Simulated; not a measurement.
Program: an electronic-structure code.

The input (input.yaml):

```yaml
crystal:
  periodic: [false, false, false]
  atoms:
    - { symbol: B, position_ang: [-0.013893, 0.520939, -0.028277] }
    - { symbol: F, position_ang: [-0.017661, 0.891692, 1.215926] }
    - { symbol: F, position_ang: [1.111164, 0.375118, -0.658805] }
    - { symbol: F, position_ang: [-1.135467, 0.304418, -0.644533] }
    - { symbol: H, position_ang: [0.088488, -2.473749, 0.789836] }
    - { symbol: H, position_ang: [0.078769, -2.144317, 1.460052] }
basis:
  gaussian: { orbitals: def2-SVP }
hamiltonian:
  xc: hf
neb:
  order_check: false
  images: 5
  f_tol: 0.05
  max_iterations: 8
  optimiser: lbfgs
  climbing: true
  final_atoms:
    - { symbol: B, position_ang: [-0.12377289, -0.5624764, -0.50356892] }
    - { symbol: F, position_ang: [-0.13247184, -0.41572304, 2.0630208] }
    - { symbol: F, position_ang: [1.10422941, -0.1288513, -0.33806098] }
    - { symbol: F, position_ang: [-1.05565711, 0.32937819, -0.69081527] }
    - { symbol: H, position_ang: [-0.35652058, -1.72523822, -0.56256208] }
    - { symbol: H, position_ang: [0.67559301, -0.02298823, 2.16618544] }
  initial_path:
    images:
      - { positions_ang: [[-0.013893, 0.520939, -0.028277], [-0.017661, 0.891692, 1.215926], [1.111164, 0.375118, -0.658805], [-1.135467, 0.304418, -0.644533], [0.088488, -2.473749, 0.789836], [0.078769, -2.144317, 1.460052]] }
      - { positions_ang: [[-0.0101254, 0.34978263, -0.01579063], [-0.0113707, 0.58497848, 1.37021449], [1.12044093, 0.25893069, -0.65692333], [-1.13937095, 0.20853679, -0.64574434], [0.08124342, -2.12070877, 0.67600416], [0.0705827, -1.80741883, 1.40643865]] }
      - { positions_ang: [[-0.0063578, 0.17862627, -0.00330426], [-0.0050804, 0.27826497, 1.52450298], [1.12971785, 0.14274338, -0.65504167], [-1.1432749, 0.11265558, -0.64695567], [0.07399885, -1.76766855, 0.56217232], [0.0623964, -1.47052065, 1.3528253]] }
      - { positions_ang: [[-0.0025902, 0.0074699, 0.00918211], [0.0012099, -0.02844855, 1.67879147], [1.13899478, 0.02655607, -0.65316], [-1.14717885, 0.01677437, -0.64816701], [0.06675427, -1.41462832, 0.44834048], [0.0542101, -1.13362248, 1.29921194]] }
      - { positions_ang: [[-0.04298443, -0.1825122, -0.1617349], [-0.04335068, -0.15754004, 1.80686792], [1.12740632, -0.02524639, -0.54812699], [-1.1166716, 0.12097564, -0.6623831], [-0.07433734, -1.51816495, 0.11137296], [0.26133774, -0.76341106, 1.58820311]] }
      - { positions_ang: [[-0.08337866, -0.3724943, -0.33265191], [-0.08791126, -0.28663154, 1.93494436], [1.11581787, -0.07704885, -0.44309398], [-1.08616436, 0.22517691, -0.67659918], [-0.21542896, -1.62170159, -0.22559456], [0.46846537, -0.39319964, 1.87719428]] }
      - { positions_ang: [[-0.12377289, -0.5624764, -0.50356892], [-0.13247184, -0.41572304, 2.0630208], [1.10422941, -0.1288513, -0.33806098], [-1.05565711, 0.32937819, -0.69081527], [-0.35652058, -1.72523822, -0.56256208], [0.67559301, -0.02298823, 2.16618544]] }
  spring: -5.0
```

Run as:

```bash
$ dft run input.yaml --threads 1 --pin off --max-ram 2048MiB --backend cpu --events-out ev --progress --plain --runs-dir out
```

**Question.** What happens when this is run?

**Answer.** The program refused the input.

```
Error: invalid value for `neb.spring`: must be finite and > 0; got -5 eV/Å²
```

The run behind this (6 atoms in its input) lasted 0.03 s of wall time on one thread of Arm Neoverse V1. The host was shared, so the time is rough. The program was a development build.
